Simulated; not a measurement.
Cost and result up the ladder for MoCp(NO)2(CN) (C6H5MoN3O2) (17 atoms). The state is a singlet with charge 0. Geometry: PBE-D4/def2-SVP.

```csv
atom,x (Å),y (Å),z (Å)
Mo1,0.541,0.404,0.377
C2,-0.097,-1.438,-0.997
C3,-0.753,-0.285,-1.527
C4,-1.652,0.219,-0.538
C5,-1.560,-0.634,0.616
C6,-0.600,-1.657,0.333
H7,0.654,-2.046,-1.515
H8,-0.566,0.163,-2.511
H9,-2.299,1.099,-0.645
H10,-2.134,-0.527,1.545
H11,-0.307,-2.472,1.006
N12,2.107,-0.207,1.115
O13,3.048,-0.714,1.603
N14,0.309,1.704,1.651
O15,0.047,2.476,2.498
C16,1.410,1.627,-1.070
N17,1.851,2.288,-1.942
```

Hardware A = 2 threads of AMD EPYC 7R13 on a shared host and a share (18 GiB) of an NVIDIA H100 80GB HBM3; B = 2 threads of AMD EPYC 7R13 on a shared host. Times are rough, and most runs start from the orbitals of an earlier one. No level here is sound enough to serve as a yardstick. Binding counts from free atoms at the same level (Mo septet, C triplet, H doublet, N quartet, O triplet; other spins of the atoms weren't run), without zero-point energy or a counterpoise term.

In the def2 sets Mo takes a core potential; there is no spin–orbit coupling. Single mean-field runs in def2-TZVP are fitted with def2-universal-jkfit.

Run but left out: CCSD(T)/def2-TZVP (restricted singlet, unstable towards broken spin symmetry).

```json
{"level": "PBE0-D4/def2-TZVP (with forces) [A]", "functions": "411", "binding energy per atom (eV)": "4.87", "remarks": "restricted SCF unstable in HF"}
{"level": "r2SCAN-D4/def2-TZVP [A]", "functions": "411", "binding energy per atom (eV)": "4.87", "remarks": "restricted SCF unstable in HF"}
{"level": "PBE0-D4/def2-SVP [B]", "functions": "210", "binding energy per atom (eV)": "4.93", "remarks": "restricted SCF unstable in HF"}
{"level": "CAM-B3LYP-D4/def2-TZVP [A]", "functions": "411", "binding energy per atom (eV)": "4.80", "remarks": "restricted SCF unstable in HF"}
{"level": "PBE-D4/def2-SVP [B]", "functions": "210", "binding energy per atom (eV)": "5.24", "remarks": "restricted SCF unstable in HF"}
{"level": "PBE-D4/def2-TZVP (with forces) [A]", "functions": "411", "binding energy per atom (eV)": "5.17", "remarks": "–"}
{"level": "BLYP-D4/def2-TZVP [A]", "functions": "411", "binding energy per atom (eV)": "4.99", "remarks": "restricted SCF unstable in HF"}
{"level": "ωB97M-V/def2-TZVP [A]", "functions": "411", "binding energy per atom (eV)": "4.79", "remarks": "restricted SCF unstable in HF"}
```

Estimate how long each takes.

BLYP-D4/def2-TZVP [A] 3 s; r2SCAN-D4/def2-TZVP [A] 3.2 s; PBE-D4/def2-TZVP (with forces) [A] 3.3 s; CAM-B3LYP-D4/def2-TZVP [A] 3.5 s; PBE0-D4/def2-TZVP (with forces) [A] 3.6 s; PBE-D4/def2-SVP [B] 6 s; ωB97M-V/def2-TZVP [A] 6.5 s; PBE0-D4/def2-SVP [B] 9 s. On shared hardware such times vary by a factor of up to 3.
